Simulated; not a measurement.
Input (r2SCAN0/def2-TZVPD):

Input:
```yaml
crystal:
  periodic: [false, false, false]
  atoms:
    - {symbol: C, position_ang: [-1.76440130, -0.62213461, 0.37130886]}
    - {symbol: C, position_ang: [-1.65592780, 0.84385989, -0.06513555]}
    - {symbol: C, position_ang: [-0.33489093, 1.15897318, -0.67891368]}
    - {symbol: C, position_ang: [0.80316978, 0.23909655, -0.58624387]}
    - {symbol: C, position_ang: [0.43655998, -1.26315168, -0.67221980]}
    - {symbol: C, position_ang: [-1.07467589, -1.51851377, -0.65373015]}
    - {symbol: S, position_ang: [1.79629779, 0.64580341, 0.99258836]}
    - {symbol: H, position_ang: [-1.29080527, -0.76238842, 1.34813231]}
    - {symbol: H, position_ang: [-2.81322910, -0.89807796, 0.49325618]}
    - {symbol: H, position_ang: [-2.44775382, 1.06646628, -0.79294487]}
    - {symbol: H, position_ang: [-1.85826377, 1.51349972, 0.78259476]}
    - {symbol: H, position_ang: [-0.14558792, 2.17218994, -1.01006565]}
    - {symbol: H, position_ang: [1.55437611, 0.48966328, -1.33446207]}
    - {symbol: H, position_ang: [0.86911505, -1.67657090, -1.58587292]}
    - {symbol: H, position_ang: [0.90421546, -1.79334356, 0.15699714]}
    - {symbol: H, position_ang: [-1.50182536, -1.31749170, -1.64141066]}
    - {symbol: H, position_ang: [-1.26051188, -2.57308906, -0.44013914]}
    - {symbol: H, position_ang: [0.79050310, 0.41751063, 1.85210599]}
basis:
  gaussian:
    orbitals: def2-TZVPD
hamiltonian:
  xc: {name: r2SCAN0}
magnetization: {spin_polarized: true, initial_magnetization: 1}
output: {forces: true}
```

Output:

```
Functional definition: r2SCAN0
integrals: 0.51 GiB planned
1920 factors; their error is unknown
0.58 GiB of the device are held for the grids
2.84 GiB of device memory are held for the factors and their scratch space
mean field: 4.22 GiB planned
mean field evaluation 1: about -17219.1254 eV, gradient 5.2e1 eV
mean field evaluation 2: about -17201.2271 eV, gradient 7.8e1 eV
mean field evaluation 4: about -17232.8786 eV, gradient 5.0e0 eV
mean field evaluation 8: about -17233.0374 eV, gradient 2.9e-1 eV
mean field evaluation 16: about -17233.0185 eV, gradient 1.5e-3 eV
mean field -17233.01848788 eV, -633.3017484701 hartree, gradient 3.6e-5 eV, S^2 0.762336; 0 other end points of the search recorded, 0 dependent functions left out
the calculation of the forces begins
reference -17233.01851045 eV, -633.3017492995 hartree; 32, 31 occupied and 335, 336 virtual orbitals, 1920 factors
Total energy: -17233.01851045 eV, -633.3017492995 hartree
Atom 0 at    -1.764401    -0.622135     0.371309 Å, force     0.104237     0.049628    -0.127005 eV/Å
Atom 1 at    -1.655928     0.843860    -0.065136 Å, force     0.003044    -0.106699     0.023961 eV/Å
Atom 2 at    -0.334891     1.158973    -0.678914 Å, force    -0.073030    -0.044947     0.034910 eV/Å
Atom 3 at     0.803170     0.239097    -0.586244 Å, force     0.124377    -0.069730     0.262086 eV/Å
Atom 4 at     0.436560    -1.263152    -0.672220 Å, force    -0.103579     0.097168     0.032937 eV/Å
Atom 5 at    -1.074676    -1.518514    -0.653730 Å, force     0.056288     0.142226     0.065457 eV/Å
Atom 6 at     1.796298     0.645803     0.992588 Å, force    -0.338785    -0.115746    -0.239485 eV/Å
Atom 7 at    -1.290805    -0.762388     1.348132 Å, force    -0.027149     0.006910    -0.090658 eV/Å
Atom 8 at    -2.813229    -0.898078     0.493256 Å, force     0.104555     0.030491    -0.018698 eV/Å
Atom 9 at    -2.447754     1.066466    -0.792945 Å, force     0.101444    -0.036941     0.069190 eV/Å
Atom 10 at    -1.858264     1.513500     0.782595 Å, force     0.035919    -0.079304    -0.096171 eV/Å
Atom 11 at    -0.145588     2.172190    -1.010066 Å, force    -0.012671    -0.086959     0.032829 eV/Å
Atom 12 at     1.554376     0.489663    -1.334462 Å, force    -0.065212    -0.019400     0.060704 eV/Å
Atom 13 at     0.869115    -1.676571    -1.585873 Å, force    -0.046157     0.042356     0.086111 eV/Å
Atom 14 at     0.904215    -1.793344     0.156997 Å, force    -0.045459     0.056618    -0.063788 eV/Å
Atom 15 at    -1.501825    -1.317492    -1.641411 Å, force     0.037957    -0.001012     0.091836 eV/Å
Atom 16 at    -1.260512    -2.573089    -0.440139 Å, force     0.026552     0.108701    -0.018300 eV/Å
Atom 17 at     0.790503     0.417511     1.852106 Å, force     0.117669     0.026639    -0.105914 eV/Å
Dipole moment:    -0.364604    -0.135571    -0.174905 e Å
```

It need not be the lowest isomer of its formula.
